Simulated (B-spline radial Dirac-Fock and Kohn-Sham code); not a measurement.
Scattering functions of Fm

System: neutral fermium in the configuration 1s2 2s2 2p6 3s2 3p6 3d10 4s2 4p6 4d10 4f14 5s2 5p6 5d10 5f12 6s2 6p6 6d2 (not the ground configuration).

Input of the calculation (task.json; shells as n, l, electrons):

```json
{"items": [{
  "Z": 100,
  "q": 0,
  "cfg": [[1, 0, 2], [2, 0, 2], [2, 1, 6], [3, 0, 2], [3, 1, 6], [3, 2, 10], [4, 0, 2], [4, 1, 6], [4, 2, 10], [4, 3, 14], [5, 0, 2], [5, 1, 6], [5, 2, 10], [5, 3, 12], [6, 0, 2], [6, 1, 6], [6, 2, 2]],
  "A": 257,
  "rrms": 5.8852,
  "do": ["scatter"],
  "s": [0.0, 0.05, 0.1, 0.15, 0.2, 0.25, 0.3, 0.35, 0.4, 0.45, 0.5, 0.6, 0.7, 0.8, 0.9, 1.0, 1.1, 1.2, 1.4, 1.6, 1.8, 2.0, 2.5, 3.0, 3.5, 4.0, 5.0, 6.0],
  "pz": [0, 0.1, 0.2, 0.3, 0.4, 0.5, 0.6, 0.8, 1.0, 1.2, 1.4, 1.6, 1.8, 2.0, 2.5, 3.0, 4.0, 5.0, 7.0, 10.0, 15.0, 20.0, 30.0, 40.0, 60.0, 100.0],
  "hv_scatter": [1000, 5000, 8047.8, 10000, 17479.3, 50000, 100000, 500000]
}]}
```

Command: `python xray_run.py task.json out`

Method: Dirac-Fock densities. Computed with a B-spline atomic structure program. f₀ is the Fourier transform of the spherical electron density, S the Waller-Hartree incoherent function, and s = sin θ/λ.

```
s (Å⁻¹)       f₀       S
      0  100.000   0.000
   0.05   98.311   2.190
    0.1   94.784   5.522
   0.15   90.480   8.965
    0.2   85.690  12.274
   0.25   80.757  15.282
    0.3   75.972  18.060
   0.35   71.504  20.695
    0.4   67.423  23.210
   0.45   63.731  25.597
    0.5   60.399  27.858
    0.6   54.644  32.065
    0.7   49.848  35.932
    0.8   45.783  39.494
    0.9   42.292  42.781
      1   39.254  45.839
    1.1   36.568  48.690
    1.2   34.154  51.322
    1.4   29.906  55.865
    1.6   26.225  59.516
    1.8   23.046  62.550
      2   20.383  65.219
    2.5   15.875  71.039
      3   13.446  75.943
    3.5   11.771  79.863
      4   10.240  82.862
      5    7.568  87.033
      6    5.881  89.887
```

f₀ starts at the number of electrons, 100, and has fallen to half at s ≈ 0.70 Å⁻¹. The sum of ⟨r²⟩ over the electrons is 106.5 bohr². It fixes the forward electron scattering factor, f_e(0) = (a₀/3)Σ⟨r²⟩ = 18.778 Å.
